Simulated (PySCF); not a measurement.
PySCF input (CCSD(T)/cc-pVDZ):

```python
from pyscf import gto, scf, mp, cc as ccmod

mol = gto.M(
    atom='''
    Si    0.00107769   -0.00268426    0.49256016
    F     1.11248875   -0.75428203   -0.38966015
    F    -1.11416515    0.75845754   -0.37654454
    ''',
    basis='cc-pvdz',
    charge=0,
    spin=2,
    verbose=4,
)

mf = scf.UHF(mol)
mf.conv_tol = 1e-10
mf.max_cycle = 100
mf.kernel()
mo, _, stable, _ = mf.stability(return_status=True)
if not stable:
    mf.kernel(mf.make_rdm1(mo, mf.mo_occ))
mp2 = mp.MP2(mf, frozen=7).run()
cc = ccmod.CCSD(mf, frozen=7)
cc.max_cycle = 100
cc.kernel()
et = cc.ccsd_t()
print(f'E(CCSD(T)) = {cc.e_tot + et:.9f}')
```

Output:

```
PySCF version 2.14.0

[INPUT] verbose = 4
[INPUT] num. atoms = 3
[INPUT] num. electrons = 32
[INPUT] charge = 0
[INPUT] spin (= nelec alpha-beta = 2S) = 2
[INPUT] symmetry False subgroup None
[INPUT] Mole.unit = angstrom
[INPUT] Symbol           X                Y                Z      unit          X                Y                Z       unit  Magmom
[INPUT]  1 Si     0.001077690000  -0.002684260000   0.492560160000 AA    0.002036538947  -0.005072516247   0.930803802272 Bohr   0.0
[INPUT]  2 F      1.112488750000  -0.754282030000  -0.389660150000 AA    2.102299054160  -1.425386457381  -0.736350965157 Bohr   0.0
[INPUT]  3 F     -1.114165150000   0.758457540000  -0.376544540000 AA   -2.105466991035   1.433277027711  -0.711566054300 Bohr   0.0

nuclear repulsion = 98.9695949648161
number of shells = 15
number of NR pGTOs = 93
number of NR cGTOs = 46
basis = cc-pvdz
ecp = {}

******** <class 'pyscf.scf.uhf.UHF'> ********
method = UHF
initial guess = minao
damping factor = 0
level_shift factor = 0
DIIS = <class 'pyscf.scf.diis.CDIIS'>
diis_start_cycle = 1
diis_space = 8
diis_damp = 0
SCF conv_tol = 1e-10
SCF conv_tol_grad = None
SCF max_cycles = 100
direct_scf = True
direct_scf_tol = 1e-13
number electrons alpha = 17  beta = 15
Set gradient conv threshold to 1e-05
init E= -487.824000817792
  alpha nocc = 17  HOMO = -0.0107747542333101  LUMO = 0.105265803047146
  beta  nocc = 15  HOMO = -0.678357708097849  LUMO = -0.283846003757665

WARN: HOMO -0.0107747542333101 >= LUMO -0.283846003757665

cycle= 1 E= -487.710826957489  delta_E= 0.113  |g|= 0.433  |ddm|= 1.26
  alpha nocc = 17  HOMO = -0.312016040452883  LUMO = 0.173432316272407
  beta  nocc = 15  HOMO = -0.583774292367636  LUMO = -0.0890361812187219
  HOMO = -0.312016040453  LUMO = -0.0890361812187  gap/eV = 6.06759
cycle= 2 E= -487.782307687088  delta_E= -0.0715  |g|= 0.259  |ddm|= 0.545
  alpha nocc = 17  HOMO = -0.301757054535364  LUMO = 0.188657122360144
  beta  nocc = 15  HOMO = -0.663430980787094  LUMO = -0.0498130423275613
  HOMO = -0.301757054535  LUMO = -0.0498130423276  gap/eV = 6.85575
cycle= 3 E= -487.805994791842  delta_E= -0.0237  |g|= 0.0418  |ddm|= 0.146
  alpha nocc = 17  HOMO = -0.299933471013389  LUMO = 0.200404240321175
  beta  nocc = 15  HOMO = -0.650017942271859  LUMO = -0.0208755565509167
  HOMO = -0.299933471013  LUMO = -0.0208755565509  gap/eV = 7.59355
cycle= 4 E= -487.808052901281  delta_E= -0.00206  |g|= 0.0128  |ddm|= 0.0753
  alpha nocc = 17  HOMO = -0.303146360557962  LUMO = 0.200335387924677
  beta  nocc = 15  HOMO = -0.6493414002043  LUMO = -0.0169480628838654
  HOMO = -0.303146360558  LUMO = -0.0169480628839  gap/eV = 7.78785
cycle= 5 E= -487.808363432613  delta_E= -0.000311  |g|= 0.00529  |ddm|= 0.0327
  alpha nocc = 17  HOMO = -0.303631452026773  LUMO = 0.200343526131301
  beta  nocc = 15  HOMO = -0.648312061377131  LUMO = -0.016960544567648
  HOMO = -0.303631452027  LUMO = -0.0169605445676  gap/eV = 7.80071
cycle= 6 E= -487.808416802603  delta_E= -5.34e-05  |g|= 0.00205  |ddm|= 0.012
  alpha nocc = 17  HOMO = -0.303799987496871  LUMO = 0.200487733320161
  beta  nocc = 15  HOMO = -0.64813886104151  LUMO = -0.0164974234744664
  HOMO = -0.303799987497  LUMO = -0.0164974234745  gap/eV = 7.81790
cycle= 7 E= -487.808424985093  delta_E= -8.18e-06  |g|= 0.000497  |ddm|= 0.00532
  alpha nocc = 17  HOMO = -0.303742473298413  LUMO = 0.200474753393903
  beta  nocc = 15  HOMO = -0.648240528741508  LUMO = -0.0166367367708773
  HOMO = -0.303742473298  LUMO = -0.0166367367709  gap/eV = 7.81255
cycle= 8 E= -487.80842534697  delta_E= -3.62e-07  |g|= 0.00013  |ddm|= 0.00101
  alpha nocc = 17  HOMO = -0.303772916813017  LUMO = 0.200473046644556
  beta  nocc = 15  HOMO = -0.648290319738707  LUMO = -0.0166231093036338
  HOMO = -0.303772916813  LUMO = -0.0166231093036  gap/eV = 7.81374
cycle= 9 E= -487.808425369946  delta_E= -2.3e-08  |g|= 3.22e-05  |ddm|= 0.000239
  alpha nocc = 17  HOMO = -0.303766644287431  LUMO = 0.200475351893504
  beta  nocc = 15  HOMO = -0.648302011789325  LUMO = -0.0166188843587589
  HOMO = -0.303766644287  LUMO = -0.0166188843588  gap/eV = 7.81369
cycle= 10 E= -487.808425371268  delta_E= -1.32e-09  |g|= 9.44e-06  |ddm|= 4.99e-05
  alpha nocc = 17  HOMO = -0.303766565196944  LUMO = 0.200475088248133
  beta  nocc = 15  HOMO = -0.648304324817439  LUMO = -0.0166177683602609
  HOMO = -0.303766565197  LUMO = -0.0166177683603  gap/eV = 7.81372
cycle= 11 E= -487.808425371374  delta_E= -1.07e-10  |g|= 2.99e-06  |ddm|= 1.48e-05
  alpha nocc = 17  HOMO = -0.303766370830134  LUMO = 0.200475100129028
  beta  nocc = 15  HOMO = -0.648305250688105  LUMO = -0.0166180079521512
  HOMO = -0.30376637083  LUMO = -0.0166180079522  gap/eV = 7.81370
cycle= 12 E= -487.808425371386  delta_E= -1.14e-11  |g|= 6.72e-07  |ddm|= 4.98e-06
  alpha nocc = 17  HOMO = -0.303766444554503  LUMO = 0.200475100908036
  beta  nocc = 15  HOMO = -0.648305096414026  LUMO = -0.0166181012151689
  HOMO = -0.303766444555  LUMO = -0.0166181012152  gap/eV = 7.81370
Extra cycle  E= -487.808425371385  delta_E= 9.09e-13  |g|= 3.73e-07  |ddm|= 6.98e-07
converged SCF energy = -487.808425371385  <S^2> = 2.0029629  2S+1 = 3.0019746
uhf_internal: lowest eigs of H = [0.29520219 0.29936204 0.61929289]
<class 'pyscf.scf.uhf.UHF'> wavefunction is stable in the internal stability analysis

******** <class 'pyscf.mp.ump2.UMP2'> ********
nocc = (np.int64(10), np.int64(8)), nmo = (39, 39)
frozen orbitals 7
E(UMP2) = -488.237375593379  E_corr = -0.428950221994745
E(SCS-UMP2) = -488.218536434051  E_corr = -0.410111062666045
E_corr(same-spin) = -0.120726004301134
E_corr(oppo-spin) = -0.308224217693611

******** <class 'pyscf.cc.uccsd.UCCSD'> ********
CC2 = 0
CCSD nocc = (np.int64(10), np.int64(8)), nmo = (39, 39)
frozen orbitals 7
max_cycle = 100
direct = 0
conv_tol = 1e-07
conv_tol_normt = 1e-06
diis_space = 6
diis_start_cycle = 0
diis_start_energy_diff = 1e+09
Init t2, MP2 energy = -0.42895021440966
Init E_corr(UCCSD) = -0.428950214409752
cycle = 1  E_corr(UCCSD) = -0.423722044626973  dE = 0.00522816978  norm(t1,t2) = 0.0848661
cycle = 2  E_corr(UCCSD) = -0.433948434057786  dE = -0.0102263894  norm(t1,t2) = 0.0256412
cycle = 3  E_corr(UCCSD) = -0.43402372660325  dE = -7.52925455e-05  norm(t1,t2) = 0.0175779
cycle = 4  E_corr(UCCSD) = -0.436094009162208  dE = -0.00207028256  norm(t1,t2) = 0.00845311
cycle = 5  E_corr(UCCSD) = -0.436031692991399  dE = 6.23161708e-05  norm(t1,t2) = 0.00218555
cycle = 6  E_corr(UCCSD) = -0.4359224376732  dE = 0.000109255318  norm(t1,t2) = 0.000938974
cycle = 7  E_corr(UCCSD) = -0.435944251504712  dE = -2.18138315e-05  norm(t1,t2) = 0.000354054
cycle = 8  E_corr(UCCSD) = -0.43595280568546  dE = -8.55418075e-06  norm(t1,t2) = 0.000122333
cycle = 9  E_corr(UCCSD) = -0.435953743168912  dE = -9.37483452e-07  norm(t1,t2) = 5.9281e-05
cycle = 10  E_corr(UCCSD) = -0.435952623306123  dE = 1.11986279e-06  norm(t1,t2) = 2.17051e-05
cycle = 11  E_corr(UCCSD) = -0.435952186954583  dE = 4.3635154e-07  norm(t1,t2) = 7.57217e-06
cycle = 12  E_corr(UCCSD) = -0.43595215127967  dE = 3.56749137e-08  norm(t1,t2) = 2.8611e-06
cycle = 13  E_corr(UCCSD) = -0.435952076721047  dE = 7.45586224e-08  norm(t1,t2) = 1.20746e-06
cycle = 14  E_corr(UCCSD) = -0.435952074528557  dE = 2.19249041e-09  norm(t1,t2) = 5.53916e-07
UCCSD converged
E(UCCSD) = -488.2443774459132  E_corr = -0.4359520745285567
UCCSD(T) correction = -0.00755046468991999
E(CCSD(T)) = -488.251927911
```
